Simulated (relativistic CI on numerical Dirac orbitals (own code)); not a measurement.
Radial Dirac CI calculation of Bk⁺.

Command:

```sh
python run_levels.py task.json out
```

Input:

```
atom Bk  Z=97  charge=1  electrons=96
nucleus A=247  rms_radius_fm=5.8153
hamiltonian dirac-coulomb  breit=on  qed=on  c_scale=1
orbitals kli  potential=per-configuration
slater_scale 1.2
correlation none
mixing on
grid step=0.0125 r_max=161.8
scf mixing=0.4 start=green max_iterations=150 tolerance=2e-08 node_fill=0.05
configurations
  [Rn] 5f9 7s
  [Rn] 5f8 7s2
end
```

Output:

```
SCF 1: [Rn] 5f9 7s
 iter      energy (Ha)   residual   last orbital (Ha)
    1    -32147.574000   2.46e+00     -0.65226
    2    -32180.135540   9.77e-01     -0.45075
    3    -32182.520908   5.00e-01     -0.49027
    4    -32183.265618   1.46e-01     -0.54708
    5    -32183.268226   1.18e-01     -0.53345
    6    -32183.273073   1.12e-01     -0.43231
    7    -32183.277955   5.00e-02     -0.34574
    8    -32183.278287   3.37e-02     -0.36804
    9    -32183.278988   4.49e-03     -0.41929
   10    -32183.279754   3.00e-03     -0.41571
   11    -32183.279716   1.78e-03     -0.41414
   12    -32183.279697   3.63e-06     -0.41153
   13    -32183.279697   1.58e-06     -0.41152
   14    -32183.279696   3.60e-07     -0.41152
   15    -32183.279696   6.23e-08     -0.41152
   16    -32183.279696   4.32e-08     -0.41152
   17    -32183.279696   1.60e-08     -0.41152
SCF 2: [Rn] 5f8 7s2
 iter      energy (Ha)   residual   last orbital (Ha)
    1    -32150.309692   2.39e+00     -0.65226
    2    -32180.013638   9.99e-01     -0.47049
    3    -32182.643062   4.46e-01     -0.45496
    4    -32183.242207   8.26e-02     -0.45743
    5    -32183.220763   7.39e-02     -0.44510
    6    -32183.247192   1.91e-02     -0.44837
    7    -32183.252576   4.94e-03     -0.45074
    8    -32183.251890   1.02e-03     -0.45036
    9    -32183.251763   2.00e-04     -0.45026
   10    -32183.251727   2.05e-06     -0.45024
   11    -32183.251727   1.18e-06     -0.45024
   12    -32183.251727   5.83e-08     -0.45024
   13    -32183.251727   5.36e-09     -0.45024
orbital energies (Ha): 5d3/2 -4.9835  5d5/2 -4.5619  6s -2.2974  6p1/2 -1.5272  6p3/2 -1.0811  5f5/2 -0.4687  5f7/2 -0.4163  7s -0.4115
configuration averages (Ha): Dirac-Coulomb, Breit, QED
  5f9 7s                      -32183.279696   45.690344   32.525758
  5f8 7s2                     -32183.251727   45.694316   32.527487
levels: no., configuration, term, J, E (cm-1), weight
   1 5f8 7s2                7F   6                0.0  0.85
   2 5f8 7s2                7F   5             4324.9  0.90
   3 5f8 7s2                7F   4             5498.8  0.77
   4 5f8 7s2                7F   3             7593.3  0.83
   5 5f9 7s                 7H*  8             7910.1  0.84
   6 5f8 7s2                7F   2             8629.0  0.81
   7 5f8 7s2                7F   1             9587.7  0.83
   8 5f8 7s2                7F   0             9961.0  0.83
   9 5f9 7s                 5H*  7            10912.1  0.48
  10 5f9 7s                 7H*  7            14765.6  0.55
  11 5f9 7s                 7H*  6            15492.4  0.67
  12 5f9 7s                 7F*  6            17215.1  0.61
  13 5f9 7s                 7H*  5            17701.9  0.35
  14 5f9 7s                 7F*  5            17953.4  0.36
lowest total energy -32105.376534 Ha
end: converged
```

Against the reference input this run has: Slater scale 1.2. The reference run ends at -32105.329193 Ha with Breit and QED terms.

With so few configurations and no correlation the model can put configurations in the wrong order; the tabulated ground configuration is [Rn] 5f9 7s. Terms and fine structure of an open d or f shell near neutrality can be off by tens of per cent either way. Levels that differ in their count of f electrons can be misplaced by tens of thousands of cm⁻¹.
